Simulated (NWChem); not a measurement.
```json
[
 {"": "A", "SMILES": "ClB(Cl)B(Cl)Cl", "formula": "B2Cl4", "geometry optimised at": "B3LYP/6-31G* (spherical d)"},
 {"": "B", "SMILES": "[Cl][Ti]([Cl])([NH2])[Cl]", "formula": "TiNH2Cl3", "geometry optimised at": "PBE0/def2-SVP"},
 {"": "C", "SMILES": "C#CCC", "formula": "C4H6", "geometry optimised at": "PBE0/def2-SVP"},
 {"": "D", "SMILES": "C=C=CC", "formula": "C4H6", "geometry optimised at": "PBE0/def2-SVP"}
]
```

Rank by dipole moment, lowest first, as NWChem gives it at BLYP/def2-SVP. Flexible species stand in one conformer each, which need not be the lowest.

A (0.00 D), D (0.45 D), C (0.76 D), B (3.02 D)
